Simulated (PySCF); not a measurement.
All of these have the formula C5H10O2Si. Method used: PySCF, TDDFT wB97X-D/def2-SVPD, vertical, gas phase, core orbitals frozen in the response. Geometries: GFN2-xTB; one conformer of each isolated species. Triplets are in the Tamm–Dancoff approximation.

A. `CC(=O)[C@@H]1C[C@@H]1O[SiH3]`
B. `O([SiH3])CCC1=CCO1`
C. `C/C=C(\C)[SiH2]OC=O`

Lowest singlet levels (six at most, fewer where fewer were computed) with oscillator strengths:

1. 270 nm (f 0.001); 192 nm (f 0.101); 178 nm (f 0.023); 171 nm (f 0.005); 165 nm (f 0.016); 160 nm (f 0.005); T1 4.08 eV
2. 209 nm (f 0.001); 185 nm (f 0.402); 178 nm (f 0.000); 176 nm (f 0.002); 175 nm (f 0.009); 162 nm (f 0.004); T1 4.13 eV
3. 191 nm (f 0.135); 190 nm (f 0.024); 182 nm (f 0.002); 175 nm (f 0.003); 170 nm (f 0.001); 165 nm (f 0.005); T1 4.20 eV

Problem. Which spectrum belongs to which structure?

Solution. 1 = A, 2 = C, 3 = B.
- A: S1 at 4.59 eV, HOMO→LUMO (81%), HOMO-1→LUMO (15%); Löwdin shares by element: HOMO oxygen 55%, carbon 21% or more (atoms not listed hold the other 24%); LUMO carbon 50% or more, oxygen 29% or more (atoms not listed hold the other 21%); HOMO -9.20 and LUMO 1.29 eV.
- B: S1 at 6.50 eV, HOMO→LUMO+2 (81%); Löwdin shares by element: HOMO carbon 65% or more, oxygen 25% or more; LUMO silicon 36%, hydrogen 21% or more, carbon 9% or more (atoms not listed hold the other 34%); HOMO -8.28 and LUMO 1.88 eV.
- C: S1 at 5.92 eV, HOMO-1→LUMO+1 (87%), HOMO-1→LUMO (11%); S1 has the pattern of n→π* at C=O; HOMO -9.14 and LUMO 1.49 eV.

Time and hardware: 3 timed runs behind this (TDDFT wB97X-D/def2-SVPD; inputs of 18 atoms) took 86 s to 2.1 min of wall time each, on one thread of Arm Neoverse N1 or Arm Neoverse V2. The hosts were shared with other jobs.
